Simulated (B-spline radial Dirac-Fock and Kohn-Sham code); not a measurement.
**Characteristic X-ray lines: Bk⁷⁸⁺**

System: Bk⁷⁸⁺, configuration 1s2 2s2 2p6 3s2 3p6 3d1.

The run's input, task.json:

```json
{"items": [{
  "Z": 97,
  "q": 78,
  "cfg": [[1, 0, 2], [2, 0, 2], [2, 1, 6], [3, 0, 2], [3, 1, 6], [3, 2, 1]],
  "A": 247,
  "rrms": 5.8153,
  "do": ["binding"]
}]}
```

Command: `python xray_run.py task.json out`

Calculated with a radial B-spline solver, using Dirac-Fock (average of configuration) total-energy differences with a finite nucleus, the Breit interaction including its frequency dependence, and self-energy and vacuum-polarisation corrections. A line energy is the difference of two single-hole energies; the list is a selection of electric-dipole transitions between resolved j subshells. No correlation.

```csv
line,energy (eV),wavelength (Å)
K-M3,127702.5,0.097088
K-M2,126372.9,0.098110
K-L3,112349.4,0.11036
K-L2,107336.4,0.11551
L1-M3,21198.0,0.58489
L1-M2,19868.4,0.62403
L2-M1,18696.0,0.66316
L3-M1,13683.0,0.90612
```
